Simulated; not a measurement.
`[CH3][Sn]([F])([F])[I]` → `[F][Sn][F]` + `CI` at 400 K and 1 bar (stannylene formation by 1,1-elimination).

Isolated molecules relaxed with PBE0-D4/def2-TZVP; ΔE leaves out vibrations. CCSD(T)/CBS is the MP2 limit (def2-TZVPP, def2-QZVPP) plus CCSD(T) − MP2 in def2-TZVPP, frozen cores. Elements past krypton have def2 core potentials. For I, Sn outer-core shells are correlated without core-valence functions, which leaves a few kJ/mol of doubt a bond.

```tsv
species	CCSD(T)/CBS energy (Eh)	H − E (kJ/mol)	S (J/(mol·K))
`[CH3][Sn]([F])([F])[I]`	-751.03849	142.9	437.1
`[F][Sn][F]`	-413.70076	25.8	297.0
`CI`	-337.29646	111.8	267.3
```

H − E and S are ideal-gas, rigid-rotor, harmonic terms from PBE0-D4/def2-TZVP. 1 Eh = 2625.50 kJ/mol, R = 8.31446 J/(mol·K).

Q: By hand: ΔE, ΔH, ΔS and ΔG.

A: ΔE = (-413.70076) + (-337.29646) − (-751.03849) = 0.04127 Eh = 108.4 kJ/mol. Δ(H − E) = 25.8 + 111.8 − 142.9 = -5.3, so ΔH = 103.1 kJ/mol. ΔS = 297.0 + 267.3 − 437.1 = 127.2 J/(mol·K). ΔG = 103.1 − 400 × (127.2)/1000 = 52.2 kJ/mol.

Q: By hand: the equilibrium constant, and the temperature at which ΔG would vanish if ΔH and ΔS stayed fixed.

A: log₁₀ K = −ΔG/(RT ln 10) = -6.8. ΔG = 0 at ΔH/ΔS = 811 K.

The number of gas molecules changes by +1, which sets the sign of ΔS. A doubt of 5 kJ/mol in ΔE shifts log₁₀ K by 0.7 here. Modes under 60 cm⁻¹, often nearly free rotors, make the harmonic entropy too high. These are equilibria of isolated gas molecules and say nothing of rates. Largest T1 diagnostic: 0.017 (customary marks: 0.02 for closed shells, 0.045 for open ones).

Wall-clock times of runs on species here (3 to 8 atoms): PBE0-D4/def2-TZVPP single point (3 runs), 0.6 to 3.1 s each; CCSD(T)/def2-TZVPP single point (3 runs), 2.9 s to 5.3 min each; PBE0-D4/def2-TZVP vibrational analysis (3 runs), 8 s to 2.1 min each; CCSD(T)/def2-QZVPP single point (2 runs), 22 to 63 s each. They ran on 4 threads of Arm Neoverse V1 or Arm Neoverse V2. The hosts were shared with other jobs. The program was a development build.
